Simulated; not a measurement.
Reactions of C₂H₇ClSi₂, SMILES `[SiH3]C=C([SiH3])Cl`.

Isolated molecules relaxed with PBE0-D4/def2-TZVP; ΔE leaves out vibrations. CCSD(T)/CBS is the MP2 limit (def2-TZVPP, def2-QZVPP) plus CCSD(T) − MP2 in def2-TZVPP, frozen cores. This one scheme is used for every species. Double bonds are as drawn, so ΔE can hold a change between cis and trans. Functionals use def2-TZVPP. One conformer a species, not always the lowest.

```tsv
reaction	ωB97X-V (kJ/mol)	CCSD/CBS(def2) (kJ/mol)	B2PLYP (kJ/mol)	ωB97M-V (kJ/mol)	CCSD(T)/CBS(def2) (kJ/mol)
`[SiH3]/C=C(\[SiH3])Cl` + `CBNC` → `CNB(C)[SiH3]` + `[SiH3]/C=C/Cl`	10	13	12	15	13
`[SiH3]/C=C(\[SiH3])Cl` + `NC(N)O` → `NC(O)N[SiH3]` + `[SiH3]/C=C/Cl`	-55	-55	-57	-55	-52
`[SiH3]/C=C(\[SiH3])Cl` + `OC(F)CF` → `OC(F)([SiH3])CF` + `[SiH3]/C=C/Cl`	19	23	21	20	23
`[SiH3]/C=C(\[SiH3])Cl` + `BNCC` → `BN([SiH3])CC` + `[SiH3]/C=C/Cl`	-41	-42	-41	-40	-41
`[SiH3]/C=C(\[SiH3])Cl` + `CN(C)N` → `CN(C)N[SiH3]` + `[SiH3]/C=C/Cl`	-40	-39	-40	-39	-36
`[SiH3]/C=C(\[SiH3])Cl` + `CNCF` → `CN([SiH3])CF` + `[SiH3]/C=C/Cl`	-48	-48	-50	-47	-46
```

Largest T1 diagnostic: 0.013, for `CNB(C)[SiH3]`.

Wall times of runs on species here: CCSD(T)/def2-TZVPP single point (14 runs), 9 s to 24 min each. They ran on 2 to 4 threads of various AMD EPYC and Arm Neoverse processors (where recorded), plus one NVIDIA H100 GPU for one of the runs. Some shared hosts and GPUs; development build.
